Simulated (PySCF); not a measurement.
Lowest triplet excitation (TDA) (eV) of eight silicon and germanium compounds: TDA-PBE beside TDA-ωB97X, computed with PySCF for isolated molecules in the bases named; differences from unrounded values. The eight are the first of their class met in an unordered collection, after screening for sound electronic states; none was chosen by its value. Each molecule has one DFT geometry for both levels.

```
molecule                                                  basis  TDA-ωB97X  TDA-PBE  difference
----------------------------------------------------  ---------  ---------  -------  ----------
C2H9FOSi2, SMILES CO[Si@H](F)[SiH2]C                  def2-SVPD       6.15     5.53       -0.62
Cl3GeHS, SMILES [SH][Ge]([Cl])([Cl])[Cl]              def2-SVPD       4.66     3.57       -1.09
Si(H)2(NCO)(OMe) (C2H5NO2Si), SMILES CO[SiH2]N=C=O    def2-SVPD       6.74     5.81       -0.94
C₄H₁₁FSi, SMILES CC(C)C[SiH2]F                        def2-SVPD       7.72     6.57       -1.15
C3H7FSi2, SMILES C#C[SiH2][C@H](F)[SiH3]              def2-SVPD       4.98     4.82       -0.16
C3H9FOSi, SMILES [SiH2](C(F)(C)C)O                    def2-SVPD       6.90     5.75       -1.15
C3H9FSi2, SMILES F/C=C(/[SiH3])C[SiH3]                def2-SVPD       4.17     4.08       -0.08
3-ethenylsiletane (C₅H₁₀Si), SMILES C1(C=C)C[SiH2]C1  def2-SVPD       4.43     4.34       -0.08
```

TDA-PBE lies below TDA-ωB97X in 8 and above it in 0 of the eight; the mean signed difference is -0.66 and the largest -1.15 eV.
